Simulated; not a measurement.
Reactions of BrGaH2 (`[GaH2][Br]`).

Isolated molecules relaxed with PBE0-D4/def2-TZVP; ΔE leaves out vibrations. CCSD(T)/CBS is the MP2 limit (def2-TZVPP, def2-QZVPP) plus CCSD(T) − MP2 in def2-TZVPP, frozen cores. This one scheme is used for every species. DFT in def2-TZVPP. Elements past krypton have def2 core potentials. For Br, Ga, In, Mg, Se outer-core shells are correlated without core-valence functions, which leaves a few kJ/mol of doubt a bond. Scalar relativity is left out up to krypton. One conformer a species, not always the lowest.

```csv
reaction,PBE0-D4 (kcal/mol)
`[GaH2][Br]` + `C[O][Zn][OH]` → `[OH][GaH][Br]` + `C[O][ZnH]`,-10.6
`[GaH2][Br]` + `FC1=NB[Se]1` → `[F][GaH][Br]` + `B1N=C[Se]1`,-24.6
`[GaH2][Br]` + `C[N](C)[Mg][SH]` → `C[N](C)[GaH][Br]` + `[MgH][SH]`,-3.0
`[GaH2][Br]` + `NB1CS1` → `[GaH2][NH]B1CS1` + HBr,22.1
`[GaH2][Br]` + `[NH2][AlH][C](=O)O[SiH3]` → `[SiH3][O][GaH][Br]` + `[NH2][AlH][CH]=O`,-4.3
`[GaH2][Br]` + PH₃ → `[PH2][GaH2]` + HBr,21.0
`[GaH2][Br]` + `B1CO1` → `[GaH2][CH]1BO1` + HBr,35.4
`[GaH2][Br]` + `C=C(F)NC` → `C[NH][GaH2]` + `C=C(F)Br`,32.7
`[GaH2][Br]` + `C[NH][In]([CH3])[Cl]` → `[Cl][GaH][Br]` + `C[NH][InH][CH3]`,2.2
`[GaH2][Br]` + `BN` → `B[NH][GaH2]` + HBr,25.3
```

**Question.** Give the CCSD(T)/CBS values in the same order. (Best estimate.)

**Answer.** The calculation gave: -9.2, -28.6, -2.6, 19.5, -8.5, 21.7, 34.2, 29.0, 3.0, 22.9 kcal/mol.

Largest T1 diagnostic: 0.017, for `C[O][Zn][OH]`.

Wall-clock times of runs on species here (2 to 12 atoms): PBE0-D4/def2-TZVPP single point (28 runs), 0.5 to 13 s each on 2 to 4 threads, plus one NVIDIA H100 GPU for 2 of the runs; PBE0-D4/def2-TZVP vibrational analysis (24 runs), 3.5 s to 3.2 min each on 2 to 4 threads, plus one NVIDIA H100 GPU for one of the runs. They ran on various AMD EPYC, Arm Neoverse and Intel Xeon processors (where recorded). Some hosts and some GPUs were shared with other jobs. The program was a development build.
